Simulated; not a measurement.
A set of 12 reactions (atomization), with CCSD(T)/CBS values in kJ/mol:

| reaction | ΔE |
| --- | --- |
| `O=C[SiH]([SiH3])[SiH3]` → C• + 8 H• + O• + 3 Si• | 4205.1 |
| `C[Si](F)(F)C=O` → 2 C• + 2 F• + 4 H• + O• + Si• | 4223.9 |
| `C=C1OC1=N` → 3 C• + 3 H• + N• + O• | 3437.0 |
| `O[C]1=[CH][GaH]1` → 2 C• + Ga• + 3 H• + O• | 2499.1 |
| `[SiH3]N1BC1` → B• + C• + 6 H• + N• + Si• | 3553.3 |
| `C[Se][B](N)[GaH2]` → B• + C• + Ga• + 7 H• + N• + Se• | 3947.7 |
| `[CH3][SnH2][CH3]` → 2 C• + 8 H• + Sn• | 3627.5 |
| `CN(C)[Si]Cl` → 2 C• + Cl• + 6 H• + N• + Si• | 4056.7 |
| `C[CH](C)[Sn][CH](C)C` → 6 C• + 14 H• + Sn• | 7971.5 |
| `[GeH3][SiH]1CN1` → C• + Ge• + 7 H• + N• + Si• | 3490.9 |
| `BrC1BO1` → B• + Br• + C• + 2 H• + O• | 2230.3 |
| `[NH2][GeH]([OH])[CH2]F` → C• + F• + Ge• + 6 H• + N• + O• | 3822.2 |

Calculated with an electronic-structure code (gas phase, PBE0-D4/def2-TZVP geometries, no zero-point term in ΔE). CBS: MP2 limit from def2 TZ/QZ plus the TZ coupled-cluster correction, frozen cores. This one scheme is used for every species, atoms too. Functionals use def2-TZVPP. B3LYP here is the variant with VWN-RPA as its local correlation; programs differ in this. Open shells (•) are unrestricted, without spin–orbit coupling. Spin–orbit coupling would lower the free atoms: a little for B, C, Cl, F, O, Si; clearly for Br, Ga, Ge, Se; strongly for Sn. Elements past krypton have def2 core potentials. Bonds to Br, Ga, Ge, Se, Sn are less sure, by a few kJ/mol each and by 10 to 20 or more in all where they break to atoms, as the def2 sets lack core-valence functions. Scalar relativity is left out up to krypton. One conformer a species, not always the lowest.

Give the mean, mean absolute and largest difference (level minus CCSD(T)/CBS, kJ/mol) for: PBE-D4, r2SCAN-D4, PBE0-D4, B2PLYP, r2SCAN, PBE0, B3LYP, HF/def2-TZVPP, MP2/def2-TZVPP, CCSD(T)/def2-TZVPP, HF/def2-QZVPP, MP2/def2-QZVPP, SCS-MP2/def2-QZVPP, MP2/CBS(def2). (Best estimate.)

The program gave:
```csv
level,mean,mean absolute,largest
PBE-D4,80.4,82.3,225.7
r2SCAN-D4,8.1,17.8,51.0
PBE0-D4,4.7,29.1,76.3
B2PLYP,-46.3,46.3,-100.8
r2SCAN,2.4,18.8,47.7
PBE0,-15.0,31.2,65.4
B3LYP,-41.3,44.0,-91.4
HF/def2-TZVPP,-1115.3,1115.3,-2020.9
MP2/def2-TZVPP,-45.1,56.6,-116.3
CCSD(T)/def2-TZVPP,-101.8,101.8,-173.5
HF/def2-QZVPP,-1109.9,1109.9,-2014.0
MP2/def2-QZVPP,15.2,39.2,80.7
SCS-MP2/def2-QZVPP,8.3,18.6,41.6
MP2/CBS(def2),56.7,61.1,127.3
```

The largest T1 diagnostic in the set is 0.016, for `C=C1OC1=N` (customary mark 0.02).

CCSD(T)/CBS is a level of theory with its own doubt, and the functionals carry their triple-zeta basis error, so these figures describe this set and don't rank the functionals.

Wall times of runs on species here (6 to 21 atoms): PBE-D4/def2-TZVPP single point (12 runs), 1.1 to 9 s each on 2 to 4 threads, plus one NVIDIA H100 GPU for 2 of the runs; r2SCAN-D4/def2-TZVPP single point (12 runs), 1.7 to 8.5 s each on 2 to 4 threads, plus one NVIDIA H100 GPU for 2 of the runs; PBE0-D4/def2-TZVP relaxation (12 runs), 6.5 to 85 s each on 2 to 4 threads, plus one NVIDIA H100 GPU for 2 of the runs; PBE0-D4/def2-TZVP vibrational analysis (8 runs), 62 s to 3.1 min each on 2 to 4 threads, plus one NVIDIA H100 GPU for one of the runs. They ran on various AMD EPYC, Arm Neoverse and Intel Xeon processors. The hosts and some GPUs were shared with other jobs. The program was a development build.
